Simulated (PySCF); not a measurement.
These are M06-2X/def2-TZVP // PBE0-D3(BJ)/def2-SVP run with PySCF values and carry that method's errors. Gas-phase values, no solvent. One relaxed conformer stands for a flexible species; it need not be the lowest. Delta-SCF ions had no search for a lower state. Excitations are Tamm–Dancoff values on a coarser integration grid. The basis has no diffuse functions, so Rydberg states are missing or too high.

Reference species: [Ga(CH3)3(NH3)] (neutral, multiplicity 1).

```
Quantity                                 Result
--------------------------------------  -------
HOMO–LUMO gap                           8.41 eV
vertical ionisation energy (Delta-SCF)  8.87 eV
T1 excitation (TDA)                     6.03 eV
```

Changed species: [Ga(CH3)3(S(CH3)2)] (adduct with S(CH3)2; the reference has adduct with NH3).

Predict the effect on the HOMO–LUMO gap, vertical ionisation energy (Delta-SCF) and T1 excitation (TDA).

the HOMO–LUMO gap rises by 0.68 eV, to 9.09 eV; the vertical ionisation energy (Delta-SCF) rises by 0.03 eV, to 8.90 eV; the T1 excitation (TDA) falls by 0.42 eV, to 5.61 eV.
